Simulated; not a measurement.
Starting geometry of a relaxation: AlBCl4, start arrangement: two intended bridges, planar ring.

```xyz
6

Al     0.0000     0.0000    -1.6108
B      0.0000     0.0000     1.7342
Cl     0.0000     0.0000    -3.8408
Cl     0.0000     0.0000     3.5942
Cl     1.7330     0.0000     0.0617
Cl    -1.7330     0.0000     0.0617
```
Charge 0, spin multiplicity 1.

Question: Describe the outcome of relaxing it with PBE0-D3(BJ)/def2-TZVP, restricted.

Answer: After 9 energy evaluations the energy has fallen by 80.1 kcal/mol and the intended bridges have not formed: the pieces have moved apart as planar AlCl3 and a BCl molecule, keeping the symmetry of the start. The end point (C2v): not converged to a minimum (a soft mode at 40i cm⁻¹ is left).

Final geometry:
```xyz
6

Al     0.0000     0.0000    -1.8165
B      0.0000     0.0000     2.8046
Cl     0.0000     0.0000    -3.8890
Cl     0.0000     0.0000     4.5234
Cl     1.8065     0.0000    -0.8112
Cl    -1.8065     0.0000    -0.8112
```

Another start of this set ends 50.5 kcal/mol lower at this level (Cl[B](Cl)[Al]([Cl])[Cl]; C2v). Distances between the pieces and their soft modes are only loosely converged. Bonds are judged by distance (1.2 times the sum of covalent radii, 1.32 for bridging hydrogen, 1.5 where pieces are held stiffly; atoms across a flat four-ring of two O, N, S or halogen bridges, and doubly bridged s-block atoms, are not joined).
